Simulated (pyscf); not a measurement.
# Hydrogen shift: `[CH3][CH]=[NH]` → `[CH2]=[CH][NH2]`

Gas phase, singlet surface, charge 0. Bonds broken: C1–H4. Bonds formed: N3–H4. Optimised with ωB97X-D3(BJ)/def2-SVP in PySCF. MP2 and CC: frozen core, UHF for open shells. ΔMP2 is the change of the MP2 total energy from the triple- to the quadruple-zeta basis.

Transition state (Å):

```xyz
8

C      0.6362    -0.2671    -0.6114
C     -0.6723    -0.5787    -0.1132
N     -0.8598     0.1525     0.9589
H      0.2838     0.6263     0.5981
H      0.8553    -0.3064    -1.6867
H      1.4140    -0.7507    -0.0016
H     -1.4392    -1.2679    -0.5032
H     -1.5236    -0.1391     1.6852
```

One imaginary mode, 2050i cm⁻¹; descent along it reached the two sides named.

| bond | change | reactant side (Å) | saddle | product side |
|---|---|---|---|---|
| C1–H4 | breaks | 1.099 | 1.544 | 2.7 |
| N3–H4 | forms | 2.545 | 1.289 | 1.014 |

Electronic energies relative to a separately optimised minimum of the reactant (eV). The reactant minimum that the descent reached lies slightly lower (−134.0642 against −134.0632 Eh with ωB97X-D3(BJ)/def2-TZVP), so barriers and reaction energies from there are slightly higher at that level:

```json
[
 {"level": "ωB97X-D3(BJ)/def2-TZVP", "barrier": "2.99", "reaction energy": "+0.13", "reverse barrier": "2.86"},
 {"level": "PBE/def2-TZVP", "barrier": "2.56", "reaction energy": "+0.06", "reverse barrier": "2.49"},
 {"level": "r²SCAN/def2-TZVP", "barrier": "2.74", "reaction energy": "+0.06", "reverse barrier": "2.68"},
 {"level": "B3LYP-D3(BJ)/def2-TZVP", "barrier": "2.87", "reaction energy": "+0.08", "reverse barrier": "2.79"},
 {"level": "PBE0-D3(BJ)/def2-TZVP", "barrier": "2.78", "reaction energy": "+0.06", "reverse barrier": "2.72"},
 {"level": "M06-2X/def2-TZVP", "barrier": "2.90", "reaction energy": "+0.07", "reverse barrier": "2.84"},
 {"level": "ωB97M-D3(BJ)/def2-TZVP", "barrier": "2.90", "reaction energy": "+0.11", "reverse barrier": "2.80"},
 {"level": "HF/def2-TZVP", "barrier": "3.61", "reaction energy": "+0.16", "reverse barrier": "3.46"},
 {"level": "MP2/def2-QZVPP", "barrier": "2.85", "reaction energy": "+0.08", "reverse barrier": "2.76"},
 {"level": "CCSD/def2-TZVPP", "barrier": "3.10", "reaction energy": "+0.15", "reverse barrier": "2.95"},
 {"level": "CCSD(T)/def2-TZVPP", "barrier": "2.97", "reaction energy": "+0.15", "reverse barrier": "2.82"},
 {"level": "CCSD(T)/def2-TZVPP + ΔMP2(QZVPP)", "barrier": "2.95", "reaction energy": "+0.12", "reverse barrier": "2.83"}
]
```

With CCSD(T)/def2-TZVPP + ΔMP2(QZVPP) energies and thermal terms (ideal gas, 1 atm, RRHO with modes under 100 cm⁻¹ raised to 100, one conformer, R ln 2 for geometries that differ from their mirror image, the pyramidal amine included), in eV:

```
T (K)   ΔH‡   ΔG‡     ΔH     ΔG
-----  ----  ----  -----  -----
298    2.77  2.79  +0.13  +0.12
600    2.77  2.80  +0.14  +0.10
900    2.76  2.82  +0.15  +0.08
1200   2.76  2.84  +0.15  +0.06
```

This is the saddle that the search found; another between the same sides may lie lower. The CCSD(T) − MP2 part came from the unnamed code, without density fitting, on the same reference.
